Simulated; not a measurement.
Ideal-gas functions of CH₅FOSi (`OC(F)[SiH3]`) at 800 K and 1 bar, from a frequency run at PBE0-D4/def2-TZVP.

Molar mass 80.13 g/mol, point group C1 (symmetry number 1), electronic degeneracy 1, moments of inertia 57.414, 118.76, 160.598 u Å². Harmonic wavenumbers (cm⁻¹, unscaled): 122, 211, 290, 377, 506, 596, 631, 747, 904, 933, 941, 1005, 1150, 1208, 1348, 1426, 2236, 2246, 2259, 3009, 3819.

Use S(trans) = R[1.5 ln M + 2.5 ln T − 1.1517]; rotational temperatures θ = 24.2544 K / I; S(rot) = R[ln(√π/σ · √(T³/θAθBθC)) + 1.5]; for each mode x = 1.438777 ν̃/T, S = R[x/(eˣ − 1) − ln(1 − e⁻ˣ)] and H = RT x/(eˣ − 1); 1 cm⁻¹ = 0.0119627 kJ/mol; R = 8.31446 J/(mol·K).

Q: By hand: the entropy, in J/(mol·K).

A: Translation 184.0. Rotation: θ = 0.4224, 0.2042, 0.151 K, giving 118.6. Vibration, mode by mode: 20.94, 16.42, 13.82, 11.70, 9.38, 8.12, 7.70, 6.46, 5.13, 4.92, 4.87, 4.44, 3.61, 3.33, 2.73, 2.44, 0.76, 0.75, 0.74, 0.24, 0.07, in all 128.6. Electronic 0.0. Sum 431.2 J/(mol·K).

Q: By hand: H − E and G − E in kJ/mol, counted from the electronic energy.

A: Zero-point energy ½ × 25964 × 0.0119627 = 155.3; thermal vibration 54.3; translation, rotation and pV give 4 RT = 26.6. H − E = 236.2 kJ/mol, and G − E = 236.2 − 800 × 431.2/1000 = -108.8 kJ/mol.

Vibration gives 30 % of the entropy, 20.9 J/(mol·K) of it from the mode under 150 cm⁻¹: soft modes count most, and the harmonic formula is weakest for them. The sum counts one conformer and one mirror image; others add a mixing term.

Wall times of runs on this molecule (9 atoms): PBE0-D4/def2-TZVP relaxation, 28 s; PBE0-D4/def2-TZVP vibrational analysis, 2.2 min. They ran on 2 threads of Arm Neoverse V1. The hosts were shared with other jobs. The program was a development build.
